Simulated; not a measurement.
A set of 12 reactions (redistribution), with CCSD(T)/CBS values in kJ/mol:

| reaction | ΔE |
| --- | --- |
| `OC[SiH2]S` + `F[SiH2]O[SiH3]` → `F[SiH2][SiH2]S` + `OCO[SiH3]` | 183.6 |
| `C#[C][SnH2][CH3]` + `O=C=[N][InH][Cl]` → `[CH3][SnH2][N]=C=O` + `C#[C][InH][Cl]` | 6.1 |
| `CO[SiH](F)S` + `[SiH3]C=[Se]` → `CO[SiH](F)[SiH3]` + `SC=[Se]` | 79.3 |
| `[GeH3][SeH]` + `[CH3][GeH2][GeH3]` → `[CH3][GeH2][SeH]` + `[GeH3][GeH3]` | -7.7 |
| `OC(F)[SiH](F)F` + `O[SiH2]O[SiH2]S` → `O[SiH2]O[SiH](F)F` + `OC(F)[SiH2]S` | -30.6 |
| `[SiH3][SiH2][O][SnH3]` + `FC([SiH3])[SiH2]S` → `F[CH]([SiH3])[SnH3]` + `[SiH3][SiH2]O[SiH2]S` | -62.7 |
| `N[SiH]1CS1` + `C#C[Si](F)(F)F` → `C#C[SiH]1CS1` + `N[Si](F)(F)F` | -12.9 |
| `[CH3][Ge]([CH3])([Cl])[SeH]` + `[OH][GaH][SeH]` → `[CH3][GeH]([Cl])[SeH]` + `C[O][GaH][SeH]` | 106.0 |
| `[CH3][Ge]([CH3])([Cl])[SeH]` + `CC(C)N[Si](Cl)(Cl)Cl` → `CC(C)[NH][Ge]([CH3])([CH3])[Cl]` + `Cl[Si](Cl)(Cl)[SeH]` | 58.1 |
| `[CH3][SnH2][F]` + `[CH3][Al]([F])[C]#N` → `N#[C][SnH2][F]` + `[CH3][Al]([CH3])[F]` | 42.4 |
| `CO[SiH](O)Br` + `CO[SiH]([SiH3])S` → `CO[SiH](Br)OC` + `O[SiH]([SiH3])S` | 11.2 |
| `ClB[CH2][SnH3]` + `O=C[SiH](O)S` → `O=C[SiH](O)[SnH3]` + `SCBCl` | 131.8 |

Isolated molecules relaxed with PBE0-D4/def2-TZVP; ΔE leaves out vibrations. CCSD(T)/CBS is the MP2 limit (def2-TZVPP, def2-QZVPP) plus CCSD(T) − MP2 in def2-TZVPP, frozen cores. This one scheme is used for every species. DFT in def2-TZVPP. B3LYP here is the variant with VWN-RPA as its local correlation; programs differ in this. def2 core potentials past Kr. For Br, Ga, Ge, In, Se, Sn outer-core shells are correlated without core-valence functions, which leaves a few kJ/mol of doubt a bond. Scalar relativity is left out up to krypton. Each species was taken in one conformer, which may not be the lowest.

**Question.** Give the mean, mean absolute and largest difference (level minus CCSD(T)/CBS, kJ/mol) for: r2SCAN-D4, PBE0-D4, ωB97X-V, B2PLYP, PBE, PBE0, B3LYP, SCS-MP2/def2-TZVPP, CCSD/def2-TZVPP, HF/def2-QZVPP, SCS-MP2/def2-QZVPP, HF/CBS(def2), MP2/CBS(def2), CCSD/CBS(def2). (Estimate.)

**Answer.** Computed: 
| level | mean | mean absolute | largest |
| --- | --- | --- | --- |
| r2SCAN-D4 | -3.6 | 4.8 | -20.3 |
| PBE0-D4 | -5.2 | 6.1 | -22.7 |
| ωB97X-V | -2.7 | 4.5 | -11.4 |
| B2PLYP | -1.6 | 3.2 | -9.6 |
| PBE | -7.9 | 9.4 | -33.9 |
| PBE0 | -5.6 | 7.0 | -23.2 |
| B3LYP | -4.2 | 6.3 | -17.9 |
| SCS-MP2/def2-TZVPP | 1.2 | 2.1 | 6.9 |
| CCSD/def2-TZVPP | -0.3 | 1.8 | 4.9 |
| HF/def2-QZVPP | 0.6 | 6.8 | -19.8 |
| SCS-MP2/def2-QZVPP | 1.7 | 2.1 | 9.9 |
| HF/CBS(def2) | 0.6 | 6.8 | -19.9 |
| MP2/CBS(def2) | 2.7 | 3.4 | 12.4 |
| CCSD/CBS(def2) | 0.4 | 1.4 | 3.8 |

The largest T1 diagnostic in the set is 0.017, for `SC=[Se]` (customary mark 0.02).

CCSD(T)/CBS is a level of theory with its own doubt, and the functionals carry their triple-zeta basis error, so these figures describe this set and don't rank the functionals.

Wall times of runs on species here (5 to 22 atoms): PBE0-D4/def2-TZVPP single point (47 runs), 0.85 to 19 s each on 2 to 6 threads, plus one NVIDIA H100 GPU for 3 of the runs; r2SCAN-D4/def2-TZVPP single point (47 runs), 1.2 to 28 s each on 2 to 6 threads, plus one NVIDIA H100 GPU for 3 of the runs; wB97X-V/def2-TZVPP single point (47 runs), 2.1 to 41 s each on 2 to 6 threads, plus one NVIDIA H100 GPU for 3 of the runs; MP2/def2-QZVPP single point (43 runs), 3.3 to 96 s each on 2 to 6 threads, plus one NVIDIA H100 GPU for 6 of the runs; CCSD(T)/def2-TZVPP single point (47 runs), 1.9 s to 16 min each on 2 to 6 threads, plus one NVIDIA H100 GPU for 10 of the runs; PBE0-D4/def2-TZVP vibrational analysis (34 runs), 43 s to 11 min each on 2 to 4 threads, plus one NVIDIA H100 GPU for 2 of the runs. They ran on various AMD EPYC, Arm Neoverse and Intel Xeon processors (where recorded). Some hosts and some GPUs were shared, and the program was a development build.
